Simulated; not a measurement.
Ts0.25-, 117.25 electrons, occupied as [Rn] 5f14 6d10 7s2 7p(up 2.75, down 2.5) (fractional occupations, a model configuration). All-electron calculation, scalar-relativistic Kohn-Sham, PBEsol, spin-polarised, spherical densities, finite nucleus; Fermi nuclear charge, rms radius 6.13 fm (estimated from 0.836 A^(1/3) + 0.57 fm). Program: a radial shooting solver on a logarithmic mesh with Libxc functionals.

Normalised radial functions P(r) = r R(r), r in bohr:

```
   r/bohr * 6d up, o 7s down, + 7p down (the largest magnitude, 1.01, reaches the edge; | marks zero, & curves that meet)
 0.001307                             & o
 0.001533                             & o
   0.0018                             & o
 0.002112                             &  o
 0.002478                             &  o
 0.002885                             & o
 0.003386                             & o
 0.003973                             *+o
 0.004662                             *+o
 0.005471                             *+o
 0.006421                             *&
 0.007535                             *&
 0.008842                             &+
  0.01029                            o* +
  0.01208                            o|*+
  0.01418                           o |*+
  0.01664                          o  |*+
  0.01952                          o  | &
  0.02291                          o  | &
  0.02688                          o  | +*
  0.03155                           o | + *
  0.03673                            o|+   *
   0.0431                             +o    *
  0.05058                            +|  o   *
  0.05936                           + |   o  *
  0.06965                          +  |    o *
  0.08174                          +  |   o *
  0.09592                           + | o*
   0.1126                            &*
    0.131                         &   |+
   0.1538                     * o     |  +
   0.1805                   *   o     |   +
   0.2118                    *     o  |   +
   0.2485                        *    |+ o
   0.2916                           + | *    o
   0.3422                        +    |        &
   0.4016                       +     |     o       *
   0.4676                         +  o|             *
   0.5487                     o       +        *
   0.6439                 o           *    +
   0.7556                  &          |       +
   0.8867         *              o    |       +
    1.041   *                         |    &
    1.221  *                          +              o
    1.433     *                +      |                     o
    1.668         *       +           |                       o
    1.958             + *             |                     o
    2.297           +        *        |                o
    2.696            +           *    |           o
    3.164              +           *  |      o
    3.713                 +          *|   o
    4.357                    +        * o
    5.113                       +     *o
    5.952                         +   &
    6.985                           + &
    8.197                            +&
    9.619                             &
```

6d up: eigenvalue -29.330 eV, 3 radial nodes at r = 0.112, 0.281, 0.645 bohr, <r> = 1.35 bohr, 90 % of the charge inside 1.97 bohr. 7s down: eigenvalue -22.733 eV, 6 radial nodes at r = 0.00898, 0.0406, 0.107, 0.230, 0.462, 0.960 bohr, <r> = 1.87 bohr, 90 % of the charge inside 2.68 bohr. 7p down: eigenvalue -4.468 eV, 5 radial nodes at r = 0.0425, 0.120, 0.266, 0.549, 1.22 bohr, <r> = 2.90 bohr, 90 % of the charge inside 4.34 bohr.

Time and hardware: the calculation behind this took 0.48 s of wall time on one thread (processor not recorded).
